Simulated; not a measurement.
Results of a calculation; reference values are marked as such.
Pa+, 90 electrons, occupied as [Rn] 5f2 7s2. Level of theory: Dirac Kohn-Sham, PBEsol, spin-unpolarised, spherical densities, finite nucleus; open shells are shared between the two j in proportion to 2j + 1; Fermi nuclear charge, rms radius 5.6995 fm (a radial shooting solver on a logarithmic mesh with Libxc functionals).

Spin-orbit splittings of the eigenvalues, e(l+1/2) - e(l-1/2), with zeta = 2 splitting/(2l+1) and mean radii in bohr:

\begin{tabular}{lrrrrr}
shell & occ. & splitting (eV) & zeta (eV) & <r> j=l-1/2 & <r> j=l+1/2 \\ \hline
2p & 6 & 3623 & 2415 & 0.04661 & 0.05670 \\
3p & 6 & 832.2 & 554.8 & 0.1406 & 0.1588 \\
3d & 10 & 169.9 & 67.97 & 0.1370 & 0.1424 \\
4p & 6 & 215.8 & 143.9 & 0.3243 & 0.3606 \\
4d & 10 & 39.83 & 15.93 & 0.3579 & 0.3689 \\
4f & 14 & 10.27 & 2.934 & 0.3597 & 0.3652 \\
5p & 6 & 50.32 & 33.55 & 0.7116 & 0.7910 \\
5d & 10 & 7.417 & 2.967 & 0.8917 & 0.9203 \\
5f & 2 & 0.7210 & 0.2060 & 1.535 & 1.582 \\
6p & 6 & 8.289 & 5.526 & 1.689 & 1.919 \\
\end{tabular}

Timing: the calculation behind this needed 0.23 s of wall time on one thread (processor not recorded).
